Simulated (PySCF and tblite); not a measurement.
Values are calculated unless marked as measured or tabulated.
System: C₅H₇ClO₄, numbered as in [CH3:1][O:2][C:3](=[O:4])/[C:5]([Cl:6])=[C:7](\[OH:8])[O:9][CH3:10].

Geometries: GFN2-xTB; energies: PBE0/pcSseg-1 + D3(BJ); zero-point and thermal terms from GFN2-xTB harmonic modes (soft modes blended into free rotors). Rate constants are transition-state-theory values, counting equivalent paths, without tunnelling. Run with tblite and PySCF.

**Question.** Estimate the barrier and the room-temperature rate of the rotation about the C3–C5 bond (torsion O2–C3–C5–Cl6 from 0° to 180°, rising).

**Answer.** The electronic barrier is 25.3 kcal/mol and ΔG‡(298 K) 24.8 kcal/mol, over a C1 saddle with an imaginary mode of 82i cm⁻¹ (GFN2-xTB). With 2 equivalent paths, k is 8.6×10⁻⁶ s⁻¹, a mean lifetime of the start of 1.3 days against this motion. The end lies 6.9 kcal/mol above the start in free energy.
